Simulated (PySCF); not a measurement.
# Electronic structure of Hs(74+) (hassium, charge +74) at the UHF level

Configuration: [Ar] 3d10 4s2 4p4, high-spin 3P determinant. Computed with PySCF 2.14 in an uncontracted even-tempered set (17 s from 14 bohr⁻², ratio 2.5; 14 p from 18 bohr⁻², ratio 2.5; 7 d from 31 bohr⁻², ratio 2.5; 4 f from 85 bohr⁻², ratio 2.7; 4 g from 130 bohr⁻², ratio 2.7), with the spin-free X2C one-electron Hamiltonian (Gaussian nucleus).

```
Total energy                                                  : -37387.275249 hartree
One-electron energy                                           : -42464.0599 hartree
Hartree (Coulomb) energy                                      : 5525.0570 hartree
Exchange energy                                               : -448.2723 hartree
⟨S²⟩                                                          : 2.0002
⟨L²⟩                                                          : 2.001
Sum of ⟨r⟩                                                    : 3.824 bohr
Sum of ⟨r²⟩                                                   : 0.6770 bohr²
Traceless quadrupole moment −½Σ⟨3z² − r²⟩ along its main axis : -0.0272 e·bohr²
```

```json
{"shell": "1s α", "electrons": "1", "mean orbital energy (hartree)": "-6593.49576", "spread (hartree)": "0", "rms radius, mean of both spins (bohr)": "0.0116"}
{"shell": "1s β", "electrons": "1", "mean orbital energy (hartree)": "-6593.18867", "spread (hartree)": "0", "rms radius, mean of both spins (bohr)": "0.0116"}
{"shell": "2s α", "electrons": "1", "mean orbital energy (hartree)": "-1473.53951", "spread (hartree)": "0", "rms radius, mean of both spins (bohr)": "0.0474"}
{"shell": "2s β", "electrons": "1", "mean orbital energy (hartree)": "-1473.36618", "spread (hartree)": "0", "rms radius, mean of both spins (bohr)": "0.0474"}
{"shell": "2p α", "electrons": "3", "mean orbital energy (hartree)": "-1193.44016", "spread (hartree)": "0.20010", "rms radius, mean of both spins (bohr)": "0.0472"}
{"shell": "2p β", "electrons": "3", "mean orbital energy (hartree)": "-1193.11017", "spread (hartree)": "0.15756", "rms radius, mean of both spins (bohr)": "0.0472"}
{"shell": "3s α", "electrons": "1", "mean orbital energy (hartree)": "-522.73288", "spread (hartree)": "0", "rms radius, mean of both spins (bohr)": "0.121"}
{"shell": "3s β", "electrons": "1", "mean orbital energy (hartree)": "-522.40235", "spread (hartree)": "0", "rms radius, mean of both spins (bohr)": "0.121"}
{"shell": "3p α", "electrons": "3", "mean orbital energy (hartree)": "-445.43296", "spread (hartree)": "0.34851", "rms radius, mean of both spins (bohr)": "0.128"}
{"shell": "3p β", "electrons": "3", "mean orbital energy (hartree)": "-445.00015", "spread (hartree)": "0.12591", "rms radius, mean of both spins (bohr)": "0.128"}
{"shell": "3d α", "electrons": "5", "mean orbital energy (hartree)": "-390.15822", "spread (hartree)": "0.31569", "rms radius, mean of both spins (bohr)": "0.119"}
{"shell": "3d β", "electrons": "5", "mean orbital energy (hartree)": "-389.95723", "spread (hartree)": "0.16662", "rms radius, mean of both spins (bohr)": "0.119"}
{"shell": "4s α", "electrons": "1", "mean orbital energy (hartree)": "-253.11270", "spread (hartree)": "0", "rms radius, mean of both spins (bohr)": "0.242"}
{"shell": "4s β", "electrons": "1", "mean orbital energy (hartree)": "-251.48969", "spread (hartree)": "0", "rms radius, mean of both spins (bohr)": "0.242"}
{"shell": "4p α", "electrons": "3", "mean orbital energy (hartree)": "-224.08936", "spread (hartree)": "0.45173", "rms radius, mean of both spins (bohr)": "0.261"}
{"shell": "4p β", "electrons": "1", "mean orbital energy (hartree)": "-223.36729", "spread (hartree)": "0", "rms radius, mean of both spins (bohr)": "0.261"}
```

Spin-orbit coupling is strong in this species (close to jj coupling), so the high-spin LS determinant is a model state, not a physical level.

Densities and radii are taken from the X2C orbitals without a picture-change correction, which distorts them close to the nucleus.

Spin-orbit constants ζ (cm⁻¹) from the X2C one-electron operator on these orbitals: bare nucleus, nucleus screened by l(l+1)(2l+1)/3 electrons, and screened by the Breit-Pauli mean field of the electrons.

| shell | bare | screened nucleus | mean field |
| --- | --- | --- | --- |
| 2p | 38860000 | 38140000 | 37990000 |
| 3p | 9878000 | 9695000 | 9669000 |
| 3d | 1394000 | 1265000 | 1242000 |
| 4p | 3449000 | 3385000 | 3378000 |

To first order the Landé constant is A = -1689000 cm⁻¹, so the lowest level has J = 2 and lies 209 eV below the centre of the term. This holds in LS coupling only, and this species is close to jj coupling.
